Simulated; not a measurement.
Cd I, 48 electrons, occupied as [Kr] 4d10 5s2. All-electron calculation, scalar-relativistic Kohn-Sham, TASK exchange with Perdew-Wang LDA correlation, spin-polarised, spherical densities, finite nucleus; meta-GGA in the generalised Kohn-Sham scheme; Fermi nuclear charge, rms radius 4.6087 fm. Program: a radial shooting solver on a logarithmic mesh with Libxc functionals.

Normalised radial functions P(r) = r R(r), r in bohr:

```
   r/bohr * 4p, o 4d (the largest magnitude, 1.16, reaches the edge; | marks zero, & curves that meet)
 0.001049                             &
 0.001398                             &
 0.001865                             &
 0.002488                             &
 0.003345                             &
 0.004461                             &
  0.00595                             &
 0.007936                             o*
  0.01058                             o*
  0.01412                             o *
  0.01883                             o  *
  0.02511                             o   *
  0.03376                             |o    *
  0.04503                             |o      *
  0.06006                             | o       *
  0.08011                             |   o    *
   0.1068                             |     &
   0.1425                            *|        o
   0.1901                   *         |          o
   0.2535              *              |          o
   0.3408                  *          |     o
   0.4546                          o  |  *
   0.6063                o            |                  *
   0.8087        o                    |                          *
    1.079       o                     |                      *
    1.439           o                 |             *
    1.919                 o           |     *
    2.559                       o     | *
     3.44                          o  *
    4.589                            o*
     6.12                             &
    8.163                             &
```

4p: eigenvalue -69.951 eV, 2 radial nodes at r = 0.136, 0.431 bohr, <r> = 0.967 bohr, 90 % of the charge inside 1.43 bohr. 4d: eigenvalue -12.438 eV, 1 radial node at r = 0.416 bohr, <r> = 1.28 bohr, 90 % of the charge inside 2.05 bohr.

Time and hardware: the run behind this took 0.25 s (wall time) on one thread (processor not recorded).
